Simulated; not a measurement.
Reactions of C2H5NTe, SMILES `N=CC[TeH]`.

Gas-phase electronic energies from the program, PBE0-D4/def2-TZVP geometries. CCSD(T)/CBS is the MP2 limit (def2-TZVPP, def2-QZVPP) plus CCSD(T) − MP2 in def2-TZVPP, frozen cores. This one scheme is used for every species. DFT in def2-TZVPP. def2 core potentials past Kr. For Te outer-core shells are correlated without core-valence functions, which leaves a few kJ/mol of doubt a bond. Scalar relativity is left out up to krypton. Each species was taken in one conformer, which may not be the lowest.

```csv
reaction,B2PLYP (eV),r2SCAN-D4 (eV),PBE0-D4 (eV)
`N=CC[TeH]` + `CC=N` → `C/C=N\C[TeH]` + `C=N`,0.53,0.52,0.52
`N=CC[TeH]` + `O[SiH3]` → `[SiH3]OC[TeH]` + `C=N`,0.83,0.82,0.83
`N=CC[TeH]` + `COC=S` → `COC(=S)[TeH]` + `CC=N`,-0.05,-0.15,-0.10
`N=CC[TeH]` + H₂ → H₂Te + `CC=N`,-0.58,-0.54,-0.56
`N=CC[TeH]` + `[CH3][ZnH]` → `[CH3][Zn][TeH]` + `CC=N`,-1.67,-1.66,-1.68
```

**Question.** Give the CCSD(T)/CBS values in the same order. (Best estimate.)

**Answer.** Computed: 0.50, 0.84, -0.06, -0.48, -1.69 eV.

Largest T1 diagnostic: 0.017, for `COC=S`.

Wall times of runs on species here (2 to 12 atoms): PBE0-D4/def2-TZVPP single point (12 runs), 0.05 to 21 s each; CCSD(T)/def2-TZVPP single point (10 runs), 0.1 s to 15 min each. They ran on 2 to 4 threads of various AMD EPYC, Arm Neoverse and Intel Xeon processors (where recorded). Some hosts were shared, so the times are rough. The program was a development build.
